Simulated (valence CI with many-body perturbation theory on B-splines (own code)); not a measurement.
The numbers below are computed, except where a source is named.
## Ac LVIII in three bases

Level of theory: valence CI with perturbative core correlation (CI+MBPT): four valence electrons over a frozen Dirac-Fock core [Ar] 3d10, radial functions for each j: 9 s, 9 p, 8 d, 6 f, 3 g, 1 h, with the one-electron correlation potential Σ1 (screened to all orders), the two-electron term Σ2, the three-electron term Σ3, Breit, model QED; selected single and double excitations, second order for the rest, scaled by the run's own slope (own B-spline code, finite nucleus).

No measured spectrum was set against this ion. As an estimate, large intervals hold to a few tenths of a per cent, small ones and those within an open d or f shell to about a per cent.

The reference run has the lowest level (4s^2 4p1/2^2) J=0 and an ionisation energy of 3813.23 eV. Its largest variational space holds 20000 state functions.

Levels are named by their leading jj configuration (3d3/2^4 stands for four electrons in 3d with j = 3/2), which in mixed levels can hold well under half, so a name can repeat and another be missing.

Changed runs:
A. basis 6 s, 6 p, 5 d, 3 f, 1 g
B. basis 5 s, 5 p, 4 d, 2 f

Excitation energies of the reference run in cm⁻¹, and shifts in cm⁻¹:

```tsv
Level	Reference	A	B
(4s^2 4p1/2 4p3/2) J=1	2050270	-156	-533
(4s^2 4p1/2 4p3/2) J=2	2094820	-37	-55
(4s 4p1/2^2 4p3/2) J=2	3160590	-153	-472
(4s 4p1/2^2 4p3/2) J=1	3313070	-20	+92
(4s^2 4p1/2 4d3/2) J=2	3719130	-34	+208
(4s^2 4p1/2 4d3/2) J=1	3919570	+270	+1559
(4s^2 4p3/2^2) J=2	4179650	-164	-461
(4s^2 4p1/2 4d5/2) J=2	4254110	+0.8	+428
(4s^2 4p1/2 4d5/2) J=3	4264160	+127	+982
(4s^2 4p3/2^2) J=0	4276160	-32	+40
(4s 4p1/2^2 4d3/2) J=1	4842270	-73	+184
(4s 4p1/2^2 4d3/2) J=2	4883460	+36	+630
Ionisation energy (eV)	3813.23	-0.048	-0.16
```

Time and hardware: 3 timed runs behind this took 25 to 51 s of wall time each, on one thread of Arm Neoverse V1. The hosts were shared with other jobs, which can slow a run.
